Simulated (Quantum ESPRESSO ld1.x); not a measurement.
The numbers below are computed, except where a source is named.
The fermium ion Fm+, configuration [Rn] 5f12 7d1 (not the ground configuration).

Level of theory: scalar-relativistic Kohn-Sham, LDA (Slater exchange, Perdew-Wang correlation), spin-polarised, spherical densities, point nucleus; open shells are filled with parallel spins first (ld1.x of Quantum ESPRESSO 7.5).

Energy parts (hartree):
part                      energy
total                 -34716.326
kinetic                42651.806
electron-nucleus      -89561.500
Hartree                12727.505
exchange-correlation    -534.137

Orbitals (lengths in bohr, moments of r in powers of bohr; <r^-3> diverges for s and p1/2):
| orbital | occ. | eigenvalue (hartree) | <1/r> | <r^-3> |
|---|---|---|---|---|
| 1s up | 1 | -5251.4949 | 144.9 | - |
| 1s down | 1 | -5251.4949 | 144.9 | - |
| 2s up | 1 | -1015.0342 | 34.14 | - |
| 2s down | 1 | -1015.0335 | 34.14 | - |
| 2p up | 3 | -813.9898 | 26.91 | 68380 |
| 2p down | 3 | -813.9891 | 26.91 | 68380 |
| 3s up | 1 | -263.1315 | 12.45 | - |
| 3s down | 1 | -263.1214 | 12.45 | - |
| 3p up | 3 | -208.4621 | 10.45 | 17150 |
| 3p down | 3 | -208.4515 | 10.45 | 17150 |
| 3d up | 5 | -167.4635 | 9.591 | 1750 |
| 3d down | 5 | -167.4548 | 9.592 | 1750 |
| 4s up | 1 | -70.3940 | 5.453 | - |
| 4s down | 1 | -70.3865 | 5.453 | - |
| 4p up | 3 | -52.6267 | 4.663 | 4712 |
| 4p down | 3 | -52.6197 | 4.663 | 4712 |
| 4d up | 5 | -37.0203 | 4.206 | 445.3 |
| 4d down | 5 | -37.0126 | 4.207 | 445.3 |
| 4f up | 7 | -21.2248 | 3.869 | 102.7 |
| 4f down | 7 | -21.2142 | 3.869 | 102.7 |
| 5s up | 1 | -16.4845 | 2.527 | - |
| 5s down | 1 | -16.4536 | 2.529 | - |
| 5p up | 3 | -10.7760 | 2.138 | 1224 |
| 5p down | 3 | -10.7382 | 2.140 | 1226 |
| 5d up | 5 | -5.4296 | 1.794 | 96.89 |
| 5d down | 5 | -5.3871 | 1.796 | 97.07 |
| 5f up | 7 | -0.6015 | 1.216 | 11.44 |
| 5f down | 5 | -0.5618 | 1.209 | 11.33 |
| 6s up | 1 | -2.6334 | 1.065 | - |
| 6s down | 1 | -2.5969 | 1.062 | - |
| 6p up | 3 | -1.3313 | 0.8101 | 179.6 |
| 6p down | 3 | -1.3052 | 0.8053 | 176.8 |
| 7d up | 1 | -0.1315 | 0.1644 | 0.7188 |
| 7d down | 0 | -0.1153 | 0.1581 | 0.6478 |

The highest occupied level is 7d up at -3.579 eV. Summed over all electrons, <r^2> = 118.6 bohr^2, which gives a Langevin (diamagnetic) susceptibility term of -93.9 x 10^-6 cm^3/mol. The density falls to 0.001 e/bohr^3 at r = 3.50 bohr. Spin moment in Bohr magnetons: 3.

Run time: the run behind this took 1.1 s of wall time on one thread (processor not recorded).
